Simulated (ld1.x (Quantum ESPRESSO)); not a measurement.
# Building the PAW potential for cerium (Ce) (PBEsol, scalar-relativistic).

```json
{
 "Element": "cerium",
 "Generator": "ld1.x (Quantum ESPRESSO) 7.5",
 "Type": "PAW",
 "Functional": "PBEsol",
 "Relativity": "scalar-relativistic",
 "Frozen core": "[Kr] 4d10",
 "Valence charge": "12",
 "Reference configuration": "4f0.5 5s2 5p6 5d1.5 6s2 6p0",
 "Partial waves": "5s (bound): rcut 2.00, rcutus 2.70 bohr; 6s (bound): rcut 2.00, rcutus 2.70 bohr; 5p (bound): rcut 2.45, rcutus 3.30 bohr; 6p (bound, empty): rcut 2.45, rcutus 3.30 bohr; 5d (bound): rcut 2.00, rcutus 2.55 bohr; 5d channel at 1.3 Ry: rcut 2.00, rcutus 2.55 bohr; 4f (bound): rcut 1.60, rcutus 1.75 bohr; 4f channel at 1.65 Ry: rcut 1.60, rcutus 1.75 bohr",
 "Local potential": "all-electron potential smoothed inside 1.50 bohr (lloc = -1)",
 "Core correction": "Bessel-smoothed model core, default radius (core density twice the valence density)",
 "Augmentation charge": "PSQ, inside the norm-conserving radii"
}
```

All-electron outer shells of the reference configuration (PBEsol, scalar-relativistic, ld1.x):

```tsv
shell	level (eV)	outermost node (bohr)	outermost maximum (bohr)
4p	-214.75	0.33	0.62
4d	-114.12	0.31	0.66
5s	-42.26	0.75	1.35
5p	-24.51	0.80	1.53
4f	-8.33	–	0.70
6s	-3.91	1.79	3.63
5d	-3.58	0.91	2.10
6p	-1.36	2.12	4.72
```

Question: Does this generation succeed?

Answer: No. ld1.x (Quantum ESPRESSO) 7.5 stopped with "new_paw_hamiltonian: negative rho": the spherical valence density built from the smooth waves and the augmentation charge turned negative at some radius.

Run time: the calculation behind this lasted 0.84 s of wall time on one thread (processor not recorded).
